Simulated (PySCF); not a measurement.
The vertical singlet excitations below were computed for one of the candidates. The calculation used TDDFT CAM-B3LYP/def2-SVPD, vertical, gas phase, core orbitals frozen in the response (PySCF). Geometries: PBE0-D3(BJ)/def2-SVP, one conformer each. Relativistic effects are left out although some hold elements past zinc.

```tsv
state	E (eV)	λ (nm)	f
S1	6.83	181.5	0.090
S2	6.91	179.4	0.024
S3	7.05	175.8	0.0000
S4	7.37	168.3	0.064
S5	7.71	160.8	0.0001
S6	7.89	157.1	0.011
S7	7.93	156.3	0.116
S8	8.12	152.6	0.0000
S9	8.20	151.3	0.0001
S10	8.22	150.8	0.014
```

Triplets computed (Tamm–Dancoff): 6.04, 6.12, 6.46, 6.67 eV.

Orbital energies (eV): HOMO-3 -10.37, HOMO-2 -10.26, HOMO-1 -9.86, HOMO -9.70, LUMO 0.36, LUMO+1 1.24, LUMO+2 1.29.

Question: Which structure fits?
A. `C#CC[C@H](C)[SeH]`
B. `C[Se](C)(=O)=O`
C. `[SeH]C1CC1`

Answer: B. Its S1, at 6.83 eV, is the highest among the candidates; the nearest of the others has S1 at 4.94 eV. S1 is HOMO→LUMO (54%), HOMO→LUMO+2 (22%), HOMO→LUMO+5 (12%). Löwdin shares by element: HOMO oxygen 62%, selenium 12%, carbon 11% or more (atoms not listed hold the other 15%); LUMO selenium 36%, carbon 19%, hydrogen 7% or more (atoms not listed hold the other 37%). At the same level the other candidates give, for their lowest levels:
- `C#CC[C@H](C)[SeH]`: 4.89 eV (f 0.001); 5.71 eV (f 0.037); 6.39 eV (f 0.011); 6.42 eV (f 0.001); 6.73 eV (f 0.004); HOMO -7.81, LUMO 0.79 eV
- `[SeH]C1CC1`: 4.94 eV (f 0.003); 5.67 eV (f 0.031); 6.74 eV (f 0.018); 6.84 eV (f 0.025); 7.13 eV (f 0.059); T1 4.50 eV; HOMO -7.84, LUMO 0.92 eV

Cost: 3 timed runs behind this (TDDFT CAM-B3LYP/def2-SVPD; inputs of 10 to 14 atoms) took 27 s to 2.3 min of wall time each, on one thread (processor not recorded).
